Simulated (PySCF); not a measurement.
**Correlation energy of Pb³⁺ (lead, charge +3)**

[Xe] 4f14 5d10 6s1, 2S determinant. Calculation: PySCF 2.14, in x2c-TZVPPall with one added diffuse shell each of s, p, d, f type (12s8p7d4f, 99 functions); the spin-free X2C one-electron Hamiltonian (Gaussian nucleus). Frozen: [Kr] 4d10 4f14; 19 electrons correlated.

| level | correlation energy (mhartree) |
| --- | --- |
| CCSD | -369.48 |
| (T) | -5.38 |
| CCSD(T) | -374.86 |

Diagnostics: T1 = 0.0056, D1 = 0.0160, largest double amplitude 0.014.

Cost of the coupled-cluster step: roughly 80 core-seconds, for 19 correlated electrons.

Iterations:

```
CC2 = 0
CCSD nocc = (np.int64(10), np.int64(9)), nmo = (69, 69)
frozen orbitals [[0, 1, 2, 3, 4, 5, 6, 7, 8, 9, 10, 11, 12, 13, 14, 15, 16, 17, 18, 19, 20, 21, 22, 24, 25, 26, 27, 28, 29, 30], [0, 1, 2, 3, 4, 5, 6, 7, 8, 9, 10, 11, 12, 13, 14, 15, 16, 17, 18, 19, 20, 21, 22, 24, 25, 26, 27, 28, 29, 30]]
max_cycle = 100
direct = 0
conv_tol = 1e-08
conv_tol_normt = 1e-06
diis_space = 8
diis_start_cycle = 0
Init t2, MP2 energy = -0.388019881803764
Init E_corr(UCCSD) = -0.38801988181464
cycle = 1  E_corr(UCCSD) = -0.36296457647959  dE = 0.0250553053  norm(t1,t2) = 0.0423294
cycle = 2  E_corr(UCCSD) = -0.369563345009052  dE = -0.00659876853  norm(t1,t2) = 0.00799484
cycle = 3  E_corr(UCCSD) = -0.369229934933502  dE = 0.000333410076  norm(t1,t2) = 0.00238583
cycle = 4  E_corr(UCCSD) = -0.369473628454752  dE = -0.000243693521  norm(t1,t2) = 0.000633129
cycle = 5  E_corr(UCCSD) = -0.369478965619405  dE = -5.33716465e-06  norm(t1,t2) = 4.90019e-05
cycle = 6  E_corr(UCCSD) = -0.369475317335694  dE = 3.64828371e-06  norm(t1,t2) = 1.08012e-05
cycle = 7  E_corr(UCCSD) = -0.369475455945474  dE = -1.3860978e-07  norm(t1,t2) = 1.6328e-06
cycle = 8  E_corr(UCCSD) = -0.369475513971804  dE = -5.80263298e-08  norm(t1,t2) = 2.28385e-07
cycle = 9  E_corr(UCCSD) = -0.369475512252772  dE = 1.71903147e-09  norm(t1,t2) = 3.49763e-08
UCCSD converged
E(UCCSD) = -20878.41966107099  E_corr = -0.3694755122527725
UCCSD(T) correction = -0.00537831059133594
```

This basis was not built for core-valence correlation, so the inner-shell part is incomplete.
